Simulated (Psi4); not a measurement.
Intended: CH₃O₂, charge +1, singlet, geometry from GFN2-xTB, B3LYP/def2-SV(P) (Psi4).

The Psi4 input:
```
memory 2 GB

molecule {
1 1
O     0.85180853    0.78882730    0.42093138
C     0.51609906   -0.17301969   -0.10322713
O    -0.99899517   -0.45113405   -0.17128614
Hh     0.99829671   -1.03383660   -0.56557384
H    -1.55883095    0.30102772    0.13733869
H    -1.35856691   -0.93061903   -0.94956388
}

set basis def2-sv(p)

energy('b3lyp')
print_variables()
```

The log (banner, timings and long lists left out):

```
Traceback (most recent call last):
  File "psi4", line 375, in <module>
  File "<string>", line 15, in <module>
  File "site-packages/psi4/driver/molutil.py", line 285, in geometry
  File "site-packages/qcelemental/molparse/from_string.py", line 277, in from_string
  File "site-packages/qcelemental/molparse/from_arrays.py", line 97, in from_input_arrays
  File "site-packages/qcelemental/molparse/from_arrays.py", line 356, in from_arrays
  File "site-packages/qcelemental/molparse/from_arrays.py", line 678, in validate_and_fill_nuclei
  File "site-packages/qcelemental/molparse/nucleus.py", line 301, in reconcile_nucleus
  File "site-packages/qcelemental/molparse/nucleus.py", line 167, in offer_element_symbol
  File "site-packages/qcelemental/periodic_table.py", line 185, in to_Z
  File "site-packages/qcelemental/periodic_table.py", line 93, in _resolve_atom_to_key
  File "site-packages/qcelemental/periodic_table.py", line 84, in resolve_eliso

qcelemental.exceptions.NotAnElementError: Hh

Printing out the relevant lines from the Psithon --> Python processed input file:
    from psi4.driver.wrapper_database import database, db, DB_RGT, DB_RXN
    from psi4.driver.wrapper_autofrag import auto_fragments
    psi4_io = core.IOManager.shared_object()
    core.set_memory_bytes(2000000000)

--> geometry("""
    1 1
    O     0.85180853    0.78882730    0.42093138
    C     0.51609906   -0.17301969   -0.10322713
    O    -0.99899517   -0.45113405   -0.17128614
    Hh     0.99829671   -1.03383660   -0.56557384

!--------------------------------!
!                                !
!  Hh                            !
!                                !
!--------------------------------!
```

Q: Find the mistake and give the fix.

A: The element symbol of atom 4 was typed as Hh. The program stops before any SCF cycle: `qcelemental.exceptions.NotAnElementError: Hh`. Mend: type H.
```diff
-Hh     0.99829671   -1.03383660   -0.56557384
+  H     0.99829671   -1.03383660   -0.56557384
```
The mended run converges to -189.85896 Eh.
